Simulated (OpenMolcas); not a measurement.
Rn6+: effect of the active space

```json
{
  "Program": "OpenMolcas",
  "Method": "SS-CASPT2 or its RAS form, IPEA 0.25 Eh, imaginary shift 0.1 Eh",
  "Basis": "ANO-RCC-VQZP",
  "Scalar Hamiltonian": "DKH2, point nucleus",
  "Spin-orbit coupling": "RASSI with atomic mean-field integrals over the reference wave functions, term energies averaged over their components"
}
```

A. 2 electrons in 4 orbitals (6s 6p); 2S+1 = 3 even, 3 roots; 2S+1 = 1 even, 7 roots; 2S+1 = 3 odd, 3 roots; 2S+1 = 1 odd, 3 roots; closed shells correlated: 5d; CASPT2 step roughly 6 core-seconds
B. 2 electrons in 8 orbitals (6s 6p 7s 7p); 2S+1 = 3 even, 3 roots; 2S+1 = 1 even, 7 roots; 2S+1 = 3 odd, 3 roots; 2S+1 = 1 odd, 3 roots; closed shells correlated: 5d; CASPT2 step roughly 14 core-seconds
C. 2 electrons in 9 orbitals (RAS2 6s 6p; RAS3 6d, at most 2 electrons); 2S+1 = 3 even, 3 roots; 2S+1 = 1 even, 7 roots; 2S+1 = 3 odd, 3 roots; 2S+1 = 1 odd, 3 roots; closed shells correlated: 5d; CASPT2 step of the order of 17 core-seconds

Energies in cm-1 above 6s2 1S0.

```csv
Level,A,B,C
6s2 1S0,0.0,0.0,0.0
6s 6p 3P* 0,107980,107740,108460
6s 6p 3P* 1,114700,114420,115200
6s 6p 3P* 2,149560,149320,149970
6s 6p 1P* 1,170070,169670,170880
6p2 3P0,247040,247900,248000
6p2 3P1,280080,279750,280570
6p2 1D2 [64 %],281220,280270,283420
```

Among A to C the level of the table that moves most is 6p2 1D2 [64 %], by 3200 cm-1 (lowest in B, highest in C). Moves below CASPT2's spread within the term are not significant.

Term energies are means over components that CASPT2 splits; among the terms shown or strongly mixed into the levels shown the widest spread is 840 cm-1 (6p2 1D, A). Over all roots computed the reference weight is 0.88 to 0.95 in A, 0.87 to 0.95 in B; the roots of lowest weight are the least certain, and an intruder state may touch them. Spin-orbit splittings of 6p shells tend to come out small when the coupling is added on scalar orbitals. The ¹D term of p² mixes with s d, which this space lacks (holds for A; B). Active for correlation alone: 7p 7s; no level in the range computed is led by a configuration that fills them, so any true level of that kind is missing (holds for B). Active for correlation alone: 6d; no level in the range computed is led by a configuration that fills it, so any true level of that kind is missing (holds for C). Levels of configurations outside the active space are missing. Levels that lie high or do not pair safely by name in every column are left out.

A share in square brackets marks a mixed level and gives the weight of the term that names it, the lowest over the columns. * marks odd parity.
